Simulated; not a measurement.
Consider the formal loss of a carbene: `C#CC[SiH3]` → `C#C[SiH3]` + `[CH2]` (triplet).

Program: an electronic-structure code. Geometries: PBE0-D4/def2-TZVP. ΔE: electronic, gas phase. CCSD(T)/CBS adds triple-zeta CCSD(T) − MP2 to the extrapolated MP2 energy (def2 sets, frozen cores). This one scheme is used for every species. DFT in def2-TZVPP. Triplets are unrestricted, without spin–orbit coupling.

| level | ΔE (kJ/mol) |
| --- | --- |
| r2SCAN0 | 393.8 |
| HF/def2-SVP | 277.3 |
| MP2/def2-QZVPP | 425.6 |
| SCS-MP2/def2-QZVPP | 424.6 |

(1) What does CCSD(T)/CBS give? (Estimate.)

(2) What do rigid-rotor, harmonic-oscillator terms from PBE0-D4/def2-TZVP frequencies (298.15 K, 1 bar) make of the CCSD(T)/CBS value? (Estimate.)

Largest T1 diagnostic among the species: 0.013.

Answers

(1) The program gave: +416.2 kJ/mol. The listed levels differ from it by -22.4, -138.9, 9.4, 8.4 kJ/mol.

(2) Computed: ΔZPE = -27.0 kJ/mol, ΔH = +395.8 kJ/mol, ΔS = 152 J/(mol·K), ΔG = +350.4 kJ/mol. Open shells count their whole term as degenerate.

From BLYP to BHLYP (50 % exact exchange), in def2-TZVPP and without D4, ΔE moves by −4.9 kJ/mol. In def2-TZVPP, CCSD(T) changes the Hartree–Fock value by +136.7 kJ/mol (the triples alone add +10.7 kJ/mol) and MP2 changes it by +151.1 kJ/mol. The D4 term adds +10.4 kJ/mol with B3LYP and +5.6 kJ/mol with PBE0; it sums over pairs of atoms, weighted by their polarisabilities, and B3LYP, whose exchange is more repulsive, gets the larger term.

B3LYP here is the variant with VWN-RPA as its local correlation; programs differ in this.

CCSD(T)/CBS has its own doubt, a few kJ/mol and more with outer-core shells, so smaller differences from it don't rank the levels.

Wall-clock times of runs on species here (3 to 10 atoms): CCSD(T)/def2-SVP single point (3 runs), 0.46 to 2.6 s each; PBE0-D4/def2-TZVP relaxation (3 runs), 2.4 to 17 s each; CCSD(T)/def2-TZVPP single point (3 runs), 1 to 52 s each; PBE0-D4/def2-TZVP vibrational analysis (3 runs), 1.9 s to 1.9 min each. They ran on 2 threads of AMD EPYC 7R13 or AMD EPYC 9R14 (where recorded). Some hosts were shared with other jobs. The program was a development build.
